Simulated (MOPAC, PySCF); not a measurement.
C$_{8}$H$_{6}$SSe, SMILES `c1csc(-c2ccc[se]2)c1` (S–C–C–Se torsion 180°), neutral singlet in the gas phase. 

Z-matrix (Å, degrees):
```
C
C 1 1.3760
H 2 1.0926 1 121.87
C 2 1.4232 3 122.70 1 180.00
C 4 1.3661 2 114.79 3 -179.99
H 5 1.0893 4 127.58 2 179.99
H 4 1.0918 5 122.49 6 -0.01
C 1 1.4468 2 128.34 3 0.00
C 8 1.3804 1 129.15 2 -179.99
H 9 1.0916 8 122.86 1 0.02
C 9 1.4189 10 123.84 8 -179.99
C 11 1.3702 9 112.52 10 179.99
H 12 1.0890 11 128.32 9 -179.99
H 11 1.0906 12 123.43 13 0.01
S 12 1.7165 13 119.96 11 -179.99
Se 5 1.8529 6 120.77 4 180.00
```
Charge 0, spin multiplicity 1.

All levels are single points at this geometry (PBE0-D3(BJ)/def2-SVP); Pople sets use spherical d functions. Orbital energies aren't observables, and empty levels follow the basis.

```csv
level,HOMO (eV),LUMO (eV),gap (eV),dipole (D),"vertical IE, Delta-SCF (eV)"
ωB97X-D3(BJ)/def2-TZVP in PySCF,-8.00,0.35,8.36,0.11,7.66
B3LYP/6-311+G** (LANL2DZ on Se) in PySCF,-5.77,-1.70,4.07,0.14,–
B3LYP/LANL2DZ in PySCF,-5.74,-1.53,4.20,0.27,–
SVWN5/6-31G* in PySCF,-4.92,-2.05,2.87,0.10,7.35
HF/3-21G in PySCF,-7.70,1.97,9.67,0.42,–
HF/6-31G* in PySCF,-7.51,2.05,9.56,0.07,–
HF/STO-3G in PySCF,-5.59,5.21,10.80,0.63,–
AM1 in MOPAC,-7.89,-0.47,7.42,0.98,–
PM3 in MOPAC,-9.00,-1.16,7.84,0.52,–
```
